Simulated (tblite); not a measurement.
Calculated harmonic vibrations of the isolated species, GFN2-xTB (tblite), most abundant isotopes, no scaling. The method is semi-empirical: single wavenumbers can be off by several per cent or more. Modes of hydrogen on boron, phosphorus and silicon can be 10 to 20 % off. One conformer each. Open shells enter through the occupations alone, without spin polarisation, and single modes of such species can be off by tens of per cent. Thermal functions are those of the rigid rotor and harmonic oscillator, without mixing of conformers.

Question: Order these by their heat capacity Cp at 298.15 K, highest first (cal/(mol K)).
A. `F[C](F)C(Cl)Cl` [radical]
B. `[CH2][Si@@H](N)C(F)(F)F` [radical]
C. `C[C@@H]1C[C@@H]2CC[C@H]1N2`
D. `C1(C[SiH2]C1)C(=S)C`
E. `C1C=C([P@H+](C)[BH3-])CC1`

Answer: E (41.1), B (36.2), D (34.9), C (30.3), A (23.3).

```csv
SMILES,atoms,mass (u),symmetry number,modes under 300 cm⁻¹,ZPE (kcal/mol),S translation (cal/(mol K)),S rotation,S vibration,S spin,S,Cp
[BH3-][P@@H+](C)C1=CCCC1,22,128.09,1,9,113.7,40.5,29.1,32.5,0.0,102.1,41.1
[CH2][Si@@H](N)C(F)(F)F,12,128.01,1,8,43.3,40.5,28.2,29.1,1.4,99.2,36.2
CC(=S)C1C[SiH2]C1,17,130.03,1,5,82.5,40.5,28.9,25.3,0.0,94.7,34.9
C[C@@H]1C[C@@H]2CC[C@H]1N2,21,111.10,1,2,119.9,40.1,27.6,13.8,0.0,81.4,30.3
F[C](F)C(Cl)Cl,7,132.94,1,4,16.6,40.6,28.3,16.2,1.4,86.5,23.3
```

Entropies and Cp are for 298.15 K and 1 bar.

Time and hardware: 4 of the runs behind this (GFN2-xTB harmonic vibrations; inputs of 7 to 22 atoms) took 0.13 to 0.75 s of wall time each, on one thread of Arm Neoverse V2. The hosts were shared with other jobs, which can slow a run.
